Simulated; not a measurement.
Correlation energies from several functionals, in hartree. Species: Po4+ [Hg]; Eu+ [Xe] 4f7 6s1; Pd [Kr] 4d10. All-electron calculation, non-relativistic Kohn-Sham, exchange-only B88, spin-polarised, spherical densities, point nucleus. Program: a radial shooting solver on a logarithmic mesh with Libxc functionals. Every spin shell is full or empty, so the densities are truly spherical. Functionals are evaluated on that one density, not self-consistently.

functional,Po4+,Eu+,Pd
PW92,-8.5816,-6.1333,-4.3387
VWN5,-8.6163,-6.1597,-4.3577
PZ,-8.5901,-6.1260,-4.3366
Chachiyo,-8.4920,-6.0508,-4.2794
PBE,-5.0407,-3.4974,-2.4106
PBEsol,-5.6379,-3.9404,-2.7315
LYP,-4.4364,-3.2175,-2.3143
P86,-5.6623,-3.9516,-2.7320
PW91,-5.4122,-3.7699,-2.6038
AM05,-8.0964,-5.7451,-4.0346
OP (B88),-4.3586,-3.1333,-2.2447
TPSS,-5.0391,-3.4971,-2.4124
revTPSS,-5.0779,-3.5328,-2.4433
r2SCAN,-5.0810,-3.5544,-2.4307
B95,-6.3005,-4.3180,-2.9191

Time and hardware: 3 timed runs behind this needed 0.19 to 0.26 s of wall time each, on one thread (processor not recorded).
